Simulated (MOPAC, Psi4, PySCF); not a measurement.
Two rigid molecules brought together: C2H6 ··· CH3F (SMILES CC and CF). Monomers: optimised at B3LYP-D3(BJ) (def2-TZVP), held rigid. Orientation: lowest of the rigid-body minima from ten starts at GFN2-xTB. The monomers approach along the line of their centres of mass (distance R); nothing else relaxes.

PM6, restricted, heats of formation (MOPAC); AM1, restricted, heats of formation (MOPAC); RKS-B3LYP/3-21G = restricted B3LYP/3-21G, no counterpoise correction (PySCF 2.14.0); SAPT0/jun-cc-pVDZ, frozen core (Psi4).

Interaction energies in kJ/mol; the last columns give the difference from SAPT0:

| R / Å | PM6 | AM1 | RKS-B3LYP/3-21G | SAPT0/jun-cc-pVDZ | PM6 − SAPT0/jun-cc-pVDZ | AM1 − SAPT0/jun-cc-pVDZ | RKS-B3LYP/3-21G − SAPT0/jun-cc-pVDZ |
|---|---|---|---|---|---|---|---|
| 3.20 | 11.00 | 3.76 | -13.03 | 8.18 | 2.82 | -4.42 | -21.21 |
| 3.43 | 3.60 | -0.58 | -14.80 | 0.88 | 2.72 | -1.47 | -15.68 |
| 3.62 | 0.84 | -1.00 | -12.37 | -1.36 | 2.19 | 0.36 | -11.01 |
| 3.83 | -0.39 | -0.50 | -8.50 | -2.11 | 1.72 | 1.61 | -6.40 |
| 3.99 | -0.64 | -0.09 | -5.80 | -2.13 | 1.49 | 2.04 | -3.66 |
| 4.26 | -0.60 | 0.22 | -2.61 | -1.80 | 1.20 | 2.02 | -0.81 |
| 4.49 | -0.47 | 0.21 | -1.17 | -1.44 | 0.97 | 1.66 | 0.27 |
| 4.80 | -0.32 | 0.09 | -0.37 | -1.02 | 0.70 | 1.12 | 0.65 |
| 5.31 | -0.19 | -0.02 | -0.09 | -0.57 | 0.38 | 0.55 | 0.48 |
| 6.04 | -0.10 | -0.04 | -0.05 | -0.25 | 0.16 | 0.22 | 0.21 |
| 7.00 | -0.05 | -0.02 | -0.03 | -0.10 | 0.05 | 0.08 | 0.07 |
| 8.35 | -0.02 | -0.01 | -0.02 | -0.03 | 0.01 | 0.02 | 0.01 |

PM6 is furthest from SAPT0/jun-cc-pVDZ at 3.20 (2.82 kJ/mol, above); its mean absolute difference over the points is 1.20 kJ/mol.

AM1 is furthest from SAPT0/jun-cc-pVDZ at 3.20 (-4.42 kJ/mol, below); its mean absolute difference over the points is 1.30 kJ/mol.

RKS-B3LYP/3-21G is furthest from SAPT0/jun-cc-pVDZ at 3.20 (-21.21 kJ/mol, below); its mean absolute difference over the points is 5.04 kJ/mol.
